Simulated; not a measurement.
All-electron atom: the nobelium ion No2.4+ in [Xe] 4f14 5d10 5f14 6s1.6 6p6 (fractional occupations, a model configuration).

All-electron calculation, Dirac Kohn-Sham, PBE, spin-unpolarised, spherical densities, point nucleus. Program: a radial shooting solver on a logarithmic mesh with Libxc functionals.

Energy parts (hartree):
| part | energy |
|---|---|
| total | -36810.1354 |
| kinetic | 48533.1313 |
| electron-nucleus | -98202.6984 |
| Hartree | 13443.0940 |
| exchange-correlation | -583.6623 |

Orbitals (lengths in bohr, moments of r in powers of bohr; r(90%) holds 90 % of the orbital's charge):
| orbital | occ. | eigenvalue (hartree) | r(90%) | <r> |
|---|---|---|---|---|
| 1s1/2 | 2 | -5513.156 | 0.0217 | 0.01157 |
| 2s1/2 | 2 | -1072.976 | 0.0763 | 0.04770 |
| 2p1/2 | 2 | -1037.106 | 0.0654 | 0.03802 |
| 2p3/2 | 4 | -798.2367 | 0.0810 | 0.04974 |
| 3s1/2 | 2 | -279.7872 | 0.185 | 0.1251 |
| 3p1/2 | 2 | -263.6577 | 0.178 | 0.1168 |
| 3p3/2 | 4 | -207.1331 | 0.207 | 0.1377 |
| 3d3/2 | 4 | -183.0262 | 0.184 | 0.1180 |
| 3d5/2 | 6 | -172.3701 | 0.191 | 0.1240 |
| 4s1/2 | 2 | -75.80781 | 0.386 | 0.2695 |
| 4p1/2 | 2 | -68.36056 | 0.387 | 0.2665 |
| 4p3/2 | 4 | -52.87974 | 0.441 | 0.3060 |
| 4d3/2 | 4 | -41.50469 | 0.442 | 0.2991 |
| 4d5/2 | 6 | -38.79723 | 0.457 | 0.3103 |
| 4f5/2 | 6 | -23.80702 | 0.448 | 0.2921 |
| 4f7/2 | 8 | -23.04610 | 0.455 | 0.2974 |
| 5s1/2 | 2 | -18.08116 | 0.769 | 0.5455 |
| 5p1/2 | 2 | -14.98784 | 0.797 | 0.5612 |
| 5p3/2 | 4 | -10.91482 | 0.915 | 0.6440 |
| 5d3/2 | 4 | -6.48689 | 1.02 | 0.7009 |
| 5d5/2 | 6 | -5.89138 | 1.06 | 0.7290 |
| 6s1/2 | 1.6 | -3.10778 | 1.71 | 1.203 |
| 6p1/2 | 2 | -2.18351 | 1.93 | 1.337 |
| 6p3/2 | 4 | -1.55879 | 2.34 | 1.613 |
| 5f5/2 | 6 | -1.02349 | 1.63 | 1.018 |
| 5f7/2 | 8 | -0.93632 | 1.70 | 1.056 |

The highest occupied level is 5f7/2 at -25.479 eV. Summed over all electrons, <r^2> = 49.60 bohr^2, which gives a Langevin (diamagnetic) susceptibility term of -39.3 x 10^-6 cm^3/mol.

Time and hardware: the run behind this took 0.23 s of wall time on one thread (processor not recorded).
